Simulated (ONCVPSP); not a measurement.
# How hard is this copper ONCV potential?

copper, optimised norm-conserving Vanderbilt (ONCV), made with ONCVPSP 4.0.1 (PBE, scalar-relativistic). Core [Ne], reference 3s2 3p6 3d10 4s1. Waves: 3s+4s: rc 1.35 bohr, ncon 4, nbas 8, qcut 10.7 1/bohr, 2 projectors; 3p: rc 1.20 bohr, ncon 4, nbas 8, qcut 14.2 1/bohr, 2 projectors, debl 0.6 Ha; 3d: rc 1.10 bohr, ncon 5, nbas 10, qcut 16.1 1/bohr, local. Local part: the d channel. Core correction: Teter function, parameters optimised by the program.

In the p channel the program set the typed energies aside and used -2.651, 0.250 Ha.

Problem. For each optimised wave give the share of its norm inside rc, the residual kinetic energy above qcut (Ha) and the cutoffs (Ha) for errors of 10, 1, 0.1 and 0.01 mHa per electron.

Solution.

```json
{"wave": "3s", "norm inside rc": "0.976", "residual KE": "3.3e-08", "10 mHa": "12.7", "1 mHa": "29.8", "0.1 mHa": "38.8", "0.01 mHa": "45.3"}
{"wave": "4s", "norm inside rc": "0.049", "residual KE": "6.3e-08", "10 mHa": "8.8", "1 mHa": "23.3", "0.1 mHa": "36.6", "0.01 mHa": "44.8"}
{"wave": "3p", "norm inside rc": "0.915", "residual KE": "7.5e-09", "10 mHa": "38.4", "1 mHa": "50.4", "0.1 mHa": "61.0", "0.01 mHa": "70.9"}
{"wave": "p projector 2", "norm inside rc": "0.039", "residual KE": "3.3e-10", "10 mHa": "26.4", "1 mHa": "38.4", "0.1 mHa": "49.6", "0.01 mHa": "59.6"}
{"wave": "3d", "norm inside rc": "0.656", "residual KE": "2.2e-05", "10 mHa": "80.3", "1 mHa": "96.2", "0.1 mHa": "110.3", "0.01 mHa": "589.2"}
```

The occupied waves need 96 Ha and 110 Ha for 1 and 0.1 mHa. 1 of 4 tests not solved or not reliable.

Timing: the ONCVPSP run behind this needed 5.5 s on one thread (processor not recorded).
